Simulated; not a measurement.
The multiplicity was assumed; other spin states weren't computed. The geometry has C3v symmetry (within 0.05 Å) and had no frequency check at the DFT level, so a distortion to lower symmetry isn't ruled out.

B3LYP has the VWN-RPA correlation part, as in Gaussian. 

Cartesian coordinates (Å):
```xyz
12

B     -0.8332    -0.4802     0.4191
B      0.8588    -0.4795     0.3643
B      0.0112     0.9860     0.3583
B     -2.4042    -0.4852    -0.0812
B     -1.7568     1.0116    -0.0061
B     -0.7917     2.3141    -0.1983
B      0.7754     2.3146    -0.2492
B      1.7519     1.0129    -0.1200
B      2.3942    -0.4834    -0.2364
B      1.6120    -1.8412    -0.1803
B      0.0010    -2.0273     0.0058
B     -1.6188    -1.8424    -0.0762
```
Charge 0, spin multiplicity 1.

Question: What HOMO, LUMO and dipole moment does B3LYP-D3(BJ)/def2-SVPD // PBE0-D3(BJ)/def2-SVP give?

Answer: 
The HOMO is -7.11 eV. The LUMO is -3.55 eV. The dipole moment comes out as 1.94 D.
